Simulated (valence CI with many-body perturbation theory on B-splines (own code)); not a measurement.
Values are calculated unless marked as measured or tabulated.
**Ladder of approximations for Rf⁸¹⁺**

Method: valence CI with perturbative core correlation (CI+MBPT): five valence electrons over a frozen Dirac-Fock core [Ar], radial functions for each j: 7 s, 7 p, 8 d, 6 f, 4 g, 1 h, with the one-electron correlation potential Σ1, the two-electron term Σ2, the three-electron term Σ3, Breit, model QED; selected CI, second order for the rest (own B-spline code, finite nucleus).

No measured spectrum was set against this ion. As an estimate, large intervals hold to a few tenths of a per cent, small ones and those within an open d or f shell to about a per cent. The list stops below the first excitations out of the core. Only levels of the ground parity were solved; by the run's estimate the other parity begins above the list, which can be wrong where configurations are misplaced.

Each rung adds one term. CI alone is the Dirac-Coulomb CI over the frozen core; QED comes last and gives the full result, which names the levels. Energies are above (3d3/2^4 3d5/2) J=5/2 on the same rung, in eV.

Levels are named by their leading jj configuration (3d3/2^4 stands for four electrons in 3d with j = 3/2), which in mixed levels can hold well under half, so a name can repeat and another be missing. Letters in brackets count levels of one name in rising energy.

```
                      Level  CI alone
(3d3/2^3 3d5/2^2) J=5/2 [a]    336.52
   (3d3/2^3 3d5/2^2) J=11/2    358.13
(3d3/2^3 3d5/2^2) J=7/2 [a]    354.37
    (3d3/2^3 3d5/2^2) J=3/2    356.84
    (3d3/2^3 3d5/2^2) J=9/2    366.87
(3d3/2^3 3d5/2^2) J=5/2 [b]    372.89
(3d3/2^3 3d5/2^2) J=7/2 [b]    379.20
    (3d3/2^3 3d5/2^2) J=1/2    381.55
```

Problem. What do these energies become with core correlation, Breit and QED?

Solution. (3d3/2^3 3d5/2^2) J=5/2 [a] 333.80 (-2.720); (3d3/2^3 3d5/2^2) J=11/2 347.97 (-10.156); (3d3/2^3 3d5/2^2) J=7/2 [a] 348.96 (-5.414); (3d3/2^3 3d5/2^2) J=3/2 354.11 (-2.729); (3d3/2^3 3d5/2^2) J=9/2 359.38 (-7.495); (3d3/2^3 3d5/2^2) J=5/2 [b] 367.25 (-5.636); (3d3/2^3 3d5/2^2) J=7/2 [b] 373.14 (-6.058); (3d3/2^3 3d5/2^2) J=1/2 377.82 (-3.727).

Problem. How does the ionisation energy move along the ladder, and which term matters most?

Solution. CI alone 11173, + Σ1 11176, + Σ2 11187, + Σ3 11187, + Breit 11179, + QED 11179 eV. The largest step is Σ2, 12 eV. NIST lists 11180 ± 160 eV (theoretical).

Timing: the calculation behind this took 76 s (wall time) on one thread of Arm Neoverse V1. The host was shared with other jobs, which can slow a run.
